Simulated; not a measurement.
The numbers below are computed, except where a source is named.
Problem. All-electron atom: the seaborgium ion Sg2+ in [Hg] 5f14 6p5 6d3 7s2 (not the ground configuration). Level of theory: non-relativistic Kohn-Sham, PBEsol, spin-unpolarised, spherical densities, point nucleus; relativity is left out, which matters for an element this heavy (a radial shooting solver on a logarithmic mesh with Libxc functionals). Some entries of the table are withheld. Estimate them.

orbital  occ.  eigenvalue (eV)  <1/r> (bohr^-1)
1s          2              (1)              (2)
2s          2        -24082.93            25.15
2p          6        -23413.64            25.21
3s          2        -6375.447            10.03
3p          6        -6037.080            10.00
3d         10        -5403.984              (3)
4s          2        -1749.314            4.673
4p          6        -1585.170              (4)
4d         10        -1276.827            4.477
4f         14        -843.3626            4.287
5s          2        -417.0026            2.267
5p          6        -347.5274            2.181
5d         10        -222.4846            1.994
6s          2         -78.7232           0.9846
5f         14         -67.8750            1.600
6p          5         -57.6206           0.8911
6d          3         -25.8953           0.6697
7s          2         -18.8321           0.4049
7p          0         -14.0147           0.3495
7d          0          -7.5518           0.2496

Solution. 
(1) 1s eigenvalue (eV): -134809.1
(2) 1s <1/r> (bohr^-1): 105.4
(3) 3d <1/r> (bohr^-1): 9.974
(4) 4p <1/r> (bohr^-1): 4.606

Run time: the run behind this took 0.17 s (wall time) on one thread (processor not recorded).
